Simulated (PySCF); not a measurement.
F₅Ta, singlet, at a GFN2-xTB geometry (such geometries of metal compounds can be far from the true shape) (core potentials on Ta).

Here is a job for PySCF.
```python
from pyscf import gto, scf, dft

mol = gto.Mole()
mol.atom = '''
    Ta    0.000000   -0.000000    0.000000
    F     1.178466   -0.709650    1.153958
    F    -1.178466    0.709650   -1.153958
    F     0.122508    1.598524    0.857934
    F     1.122093   -0.379802   -1.379491
    F    -1.244602   -1.218722    0.521557
'''
mol.basis = 'def2-svpd'
mol.ecp = {'Ta': 'def2-svpd'}
mol.charge = 0
mol.spin = 0
mol.verbose = 4
mol.max_memory = 1800
mol.build()

mf = dft.RKS(mol)
mf.xc = 'b3lyp'
mf = mf.density_fit(auxbasis='def2-universal-jkfit')
mf.kernel()
```

**Question.** What does this run give for the number of basis functions, HOMO-LUMO gap, total energy, HOMO energy, Mulliken (on the basis functions themselves) charges in atom order, nuclear repulsion energy?

**Answer.** 
```json
{
  "number_of_basis_functions": "150",
  "HOMO-LUMO gap": "9.91 eV",
  "total_energy": "-556.2216 Eh",
  "HOMO energy": "-12.18 eV",
  "Mulliken (on the basis functions themselves) charges in atom order": "Ta1 2.72, F2 -0.55, F3 -0.55, F4 -0.54, F5 -0.54, F6 -0.54",
  "nuclear_repulsion_energy": "324.5177 Eh"
}
```
